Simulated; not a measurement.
Pt(allyl)Cl(PH3) (C₃H₈ClPPt). Charge 0, multiplicity 1. Geometry B3LYP-D4/def2-SVP, basis def2-TZVP.

```
run  HOMO (eV)  LUMO (eV)
  A      -6.64      -0.89
  B      -5.39      -1.81
  C      -6.80      -0.80
  D      -5.32      -1.73
  E      -5.62      -1.65
```

In the def2 sets Pt takes a core potential; there is no spin–orbit coupling.

The runs used PBE, PBE0, r2SCAN, r2SCAN0, revPBE. Estimate which is which.

A PBE0 (25 % exact exchange); B PBE (0 % exact exchange); C r2SCAN0 (25 % exact exchange); D revPBE (0 % exact exchange); E r2SCAN (0 % exact exchange). Exact exchange lowers occupied and raises empty levels; among semilocal functionals meta-GGAs tend to open the gap a little, and such runs are hard to tell apart. The gap grows from 3.57 eV (PBE) to 6.01 eV (r2SCAN0).

Timing: 5 timed runs behind this (inputs of 14 atoms) took 6 to 16 s of wall time each (median 10 s), on 4 threads of Arm Neoverse N1. The hosts were shared, and the program was a development build.
